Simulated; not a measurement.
Pd XXXVII, 10 electrons, occupied as [Ne].

All-electron calculation, Dirac Kohn-Sham, AM05, spin-unpolarised, spherical densities, finite nucleus; Fermi nuclear charge, rms radius 4.5318 fm. Program: a radial shooting solver on a logarithmic mesh with Libxc functionals.

Energy parts (eV):
total: -107147.709
kinetic: 112747.084
electron-nucleus: -230441.358
Hartree: 12549.954
exchange-correlation: -2003.389

Orbitals (lengths in bohr, moments of r in powers of bohr; <r^-3> diverges for s and p1/2; r(max) is where P^2 peaks; r(90%) holds 90 % of the orbital's charge):
orbital  occ.  eigenvalue (eV)  r(90%)  <r^-3>   r(max)      <r>  small-component weight
1s1/2       2        -26315.92  0.0571       -  0.02066  0.03185                2.83e-02
2s1/2       2        -5575.706   0.209       -   0.1159   0.1353                6.15e-03
2p1/2       2        -5352.970   0.187       -  0.08945   0.1145                6.12e-03
2p3/2       4        -5186.667   0.193    3389  0.09350   0.1192                5.90e-03
3s1/2       0        -2277.198   0.471       -   0.3095   0.3247                2.40e-03
3p1/2       0        -2203.362   0.457       -   0.2914   0.3084                2.36e-03
3p3/2       0        -2160.041   0.466   898.9   0.2985   0.3152                2.31e-03
3d3/2       0        -2063.078   0.415   152.5   0.2325   0.2734                2.18e-03
3d5/2       0        -2052.624   0.418   144.2   0.2344   0.2756                2.16e-03

The highest occupied level is 2p3/2 at -5186.7 eV. Summed over all electrons, <r^2> = 0.1467 bohr^2, which gives a Langevin (diamagnetic) susceptibility term of -0.116 x 10^-6 cm^3/mol.

Time and hardware: the calculation behind this took 0.04 s (wall time) on one thread (processor not recorded).
